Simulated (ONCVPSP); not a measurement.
# strontium (Sr): ONCV pseudisation with PBE, scalar-relativistic reference atom.

ONCVPSP 4.0.1 was run on this input:

```
# ATOM AND REFERENCE CONFIGURATION
# atsym  z   nc   nv     iexc    psfile
  Sr 38.00    6    2        4      upf
#
#   n    l    f
    1    0    2.00
    2    0    2.00
    2    1    6.00
    3    0    2.00
    3    1    6.00
    3    2   10.00
    4    0    2.00
    4    1    6.00
#
# PSEUDOPOTENTIAL AND OPTIMIZATION
# lmax
    2
#
#   l,   rc,      ep,       ncon, nbas, qcut
    0    2.10    0.00    3    6    4.80
    1    0.50    0.00    4    8   13.90
    2    2.00    0.22    3    7    5.70
#
# LOCAL POTENTIAL
# lloc, lpopt,  rc(5),   dvloc0
    4    4    0.35    2.00
#
# VANDERBILT-KLEINMAN-BYLANDER PROJECTORs
# l, nproj, debl
    0    2    2.50
    1    2    0.30
    2    3    2.70
#
# MODEL CORE CHARGE
# icmod, fcfact, rcfact
    3    2.00    1.75
#
# LOG DERIVATIVE ANALYSIS
# epsh1, epsh2, depsh
   -4.00    5.00    0.02
#
# OUTPUT GRID
# rlmax, drl
    6.00    0.01
#
# TEST CONFIGURATIONS
# ncnf
    4
# nvcnf
#   n    l    f
    3
    4    0    2.00
    4    1    6.00
    5    0    2.00
#
    3
    4    0    2.00
    4    1    6.00
    5    0    1.00
#
    3
    4    0    2.00
    4    1    6.00
    5    0    1.50
#
    4
    4    0    2.00
    4    1    6.00
    4    2    0.50
    5    0    1.50
#
```

Command:

```bash
oncvpsp.x < Sr.dat > Sr.out
```

The program printed (shortened: citation, most of the input echo, consistency checks and plot data are left out):

```
[... start of the log left out ...]
         0.00001     0.00027       58.65

Calculating optimized projector #   3

 for l=   2

    Fraction of norm inside rc  0.088000
    Optimizing pswf for qcut=   5.70 a_B^-1,  ecut=  16.26 Ha
    Residual kinetic energy error=  1.82D-03 Ha

    Energy error per electron        Cutoff
         Ha          eV             Ha
         0.01000     0.27211       13.33
         0.00100     0.02721       17.33
         0.00010     0.00272       27.35
         0.00001     0.00027       45.37

Construct Vanderbilt / Kleinmman-Bylander projectors

B matrix Hermiticity error, ll=   0
   1   2   -1.8707E-04

  Orthonormal projector coefficients  2.9240E+01  1.0391E+00

B matrix Hermiticity error, ll=   1
   1   2    9.6525E-05

  Orthonormal projector coefficients  2.5564E+03  2.9774E+01

B matrix Hermiticity error, ll=   2
   1   2    1.0783E-04
   1   3    1.0226E-04
   2   3   -1.4873E-04

  Orthonormal projector coefficients -2.1695E+01  1.0380E+01  1.0711E+00
oncvpsp: lschvkbb ERROR   2   1 100
```

The run stopped because the bound-state solver with the separable projectors failed.

The run took about 1.7 s on one core of a shared server CPU.
